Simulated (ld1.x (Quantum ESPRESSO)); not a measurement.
## LDA (PZ) PAW dataset for tantalum (Ta), fully relativistic all-electron reference.

```
Element                 : tantalum
Generator               : ld1.x (Quantum ESPRESSO) 7.5
Type                    : PAW
Functional              : LDA (PZ)
Relativity              : fully relativistic
Frozen core             : [Kr] 4d10
Valence charge          : 27
Reference configuration : 4f14 5s2 5p6 5d3 6s1 6p0 (charge +1)
Partial waves           : 5s (bound): rcut 1.40, rcutus 1.65 bohr; 6s (bound): rcut 1.40, rcutus 1.65 bohr; 5p (bound): rcut 2.15, rcutus 2.70 bohr; 6p (bound, empty): rcut 2.15, rcutus 2.70 bohr; 5d (bound): rcut 2.85, rcutus 3.30 bohr; 5d channel at 0.8 Ry: rcut 2.85, rcutus 3.30 bohr; 4f (bound): rcut 0.40, rcutus 0.55 bohr; 4f channel at -1.8 Ry: rcut 0.40, rcutus 0.55 bohr
Local potential         : all-electron potential smoothed inside 1.30 bohr (lloc = -1)
Core correction         : Bessel-smoothed model core inside 0.25 bohr
Augmentation charge     : PSQ, radius 0.35 bohr
```

Open shells are filled in proportion to 2j + 1 (rel_dist='average').

All-electron outer shells of the reference configuration (LDA (PZ), scalar-relativistic, ld1.x):

```
shell  level (eV)  outermost node (bohr)  outermost maximum (bohr)
   4p     -407.51                   0.24                      0.45
   4d     -229.30                   0.22                      0.46
   5s      -80.48                   0.54                      0.98
   5p      -46.86                   0.58                      1.13
   4f      -32.23                      –                      0.44
   6s      -11.91                   1.32                      2.64
   5d      -10.76                   0.65                      1.58
   6p       -6.79                   1.58                      3.44
```

Q: Is a potential produced?

A: No. ld1.x (Quantum ESPRESSO) 7.5 stopped with "find_q: too many iterations": no Bessel wave vectors were found for the pseudised augmentation function at its matching radius.

The calculation behind this lasted 0.28 s of wall time on one thread (processor not recorded).
